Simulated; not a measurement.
The americium ion Am11+, 84 electrons, occupied as [Hg] 5f2 6p2. Calculated with a radial shooting solver on a logarithmic mesh with Libxc functionals: scalar-relativistic Kohn-Sham, r2SCAN, spin-polarised, spherical densities, finite nucleus; open shells are filled with parallel spins first (spin-orbit coupling, left out, can overturn this in heavy ions); meta-GGA in the generalised Kohn-Sham scheme; Fermi nuclear charge, rms radius 5.9048 fm.

Unscreened Slater integrals over Kohn-Sham orbitals (eV). They are taken over the spin-up orbitals.

integral    value
F0(5f,5f)  24.265
F2(5f,5f)  12.593
F4(5f,5f)  8.4267
F6(5f,5f)  6.2646
F0(5f,6p)  19.522
F2(5f,6p)  8.8445
G2(5f,6p)  4.8889
G4(5f,6p)  3.8902
F0(5f,6s)  21.306
G3(5f,6s)  6.1881
F0(5f,5d)  26.794
F2(5f,5d)  13.506
F4(5f,5d)  8.9521
G1(5f,5d)  16.505
G3(5f,5d)  10.344
G5(5f,5d)  7.4412
F0(6p,6p)  17.327
F2(6p,6p)  9.5783
F0(6p,6s)  18.320
G1(6p,6s)  11.803
F0(6p,5d)  20.576
F2(6p,5d)  7.7196
G1(6p,5d)  2.3032
G3(6p,5d)  2.2905
F0(6s,6s)  19.634
F0(6s,5d)  22.725
G2(6s,5d)  4.0090
F0(5d,5d)  30.503
F2(5d,5d)  16.232
F4(5d,5d)  11.113

Derived for the open shells (J is the average intra-shell exchange parameter used in DFT+U). 5f: F4/F2 = 0.669, F6/F2 = 0.497, J = (286 F2 + 195 F4 + 250 F6)/6435 = 1.058 eV. 6p: J = F2/5 = 1.916 eV.

Run time: the run behind this took 0.32 s of wall time on one thread (processor not recorded).
